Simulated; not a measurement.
Polarisabilities and homonuclear dispersion coefficients (atomic units). Method: non-relativistic Kohn-Sham, LDA (Slater exchange, Perdew-Wang correlation), spin-unpolarised, spherical densities, point nucleus; computed with a radial shooting solver on a logarithmic mesh with Libxc functionals. Response by self-consistent Sternheimer equations with the Hartree and adiabatic LDA kernel. For heavy and open-shell atoms this level of theory can miss by tens of per cent. "Uncoupled" leaves out the induced potential. Quadrupole and octupole values are given only where no p, d or f shell is open. The Sternheimer factor gamma scales a distant field gradient at the nucleus by 1 - gamma.

species      configuration  alpha1 (bohr^3)  alpha1, uncoupled  alpha2 (bohr^5)  alpha3 (bohr^7)     C6     C8  Sternheimer gamma  recommended alpha1
Ni+               [Ar] 3d9            8.916              11.99                -                -  31.11      -                  -                   -
He                    [He]            1.659              1.809            3.580            18.65  1.866  21.47              0.435   1.38375 +/- 2e-05
Br+      [Ar] 3d10 4s2 4p4            12.81              20.06                -                -  80.18      -                  -                   -
As+      [Ar] 3d10 4s2 4p2            17.17              26.92                -                -  105.1      -                  -                   -
Br       [Ar] 3d10 4s2 4p5            22.24              33.83                -                -  180.4      -                  -            21 +/- 1
Mn            [Ar] 3d5 4s2            62.78              117.9                -                -  582.7      -                  -            68 +/- 9
Ga3+             [Ar] 3d10            1.444              1.772            2.992            8.234  3.226  27.28              -8.77                   -
Mn+           [Ar] 3d5 4s1            28.32              42.18                -                -  149.1      -                  -                   -

Recommended values: Schwerdtfeger and Nagle, table of static dipole polarisabilities (2023 update), measured or computed.

Beside tabulated values, note that spin-unpolarised runs miss the spin-polarisation part of the exchange energy of open shells.

Cost: 8 timed runs behind this needed 0.08 to 3.9 s of wall time each (median 0.48 s), on one thread (processor not recorded).
